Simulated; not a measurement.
`CBP` + `[SiH3]NP` → `PP` + `CBN[SiH3]`  (redistribution)

Calculated with an electronic-structure code (gas phase, PBE0-D4/def2-TZVP geometries, no zero-point term in ΔE). CBS: MP2 limit from def2 TZ/QZ plus the TZ coupled-cluster correction, frozen cores. This one scheme is used for every species. Functionals use def2-TZVPP. B3LYP here is the variant with VWN-RPA as its local correlation; programs differ in this. One conformer a species, not always the lowest.

Question: Is it downhill or uphill in electronic energy at CCSD(T)/CBS, and by how much? (Best estimate.)

Answer: the program gave: Downhill: ΔE = -29.8 kcal/mol.

Question: What do these levels give: r2SCAN, B3LYP, BHLYP, LC-ωPBE, HF/def2-SVP, CCSD/def2-SVP? (Estimate.)

Answer: The calculation gave: r2SCAN -29.9, B3LYP -29.7, BHLYP -29.1, LC-ωPBE -28.6, HF/def2-SVP -30.4, CCSD/def2-SVP -32.5 kcal/mol.

Largest T1 diagnostic among the species: 0.015.

Leaving LDA and LC-ωPBE aside and taking each functional with its dispersion term where it has one, the values, not all of them listed here, spread over 1.6 kcal/mol, from PBE-D4 to ωB97X-V. From BLYP to BHLYP (50 % exact exchange), in def2-TZVPP and without D4, ΔE moves by +0.8 kcal/mol. At CCSD(T), def2-SVP lies −3.0 kcal/mol from the extrapolated value and def2-TZVPP −0.2 kcal/mol.

Wall times of runs on species here (6 to 12 atoms): CCSD(T)/def2-SVP single point (4 runs), 0.45 to 4 s each; PBE0-D4/def2-TZVP vibrational analysis (4 runs), 17 s to 2.7 min each. They ran on 2 threads of various Arm Neoverse and Intel Xeon processors (where recorded). Some hosts were shared, so the times are rough. The program was a development build.
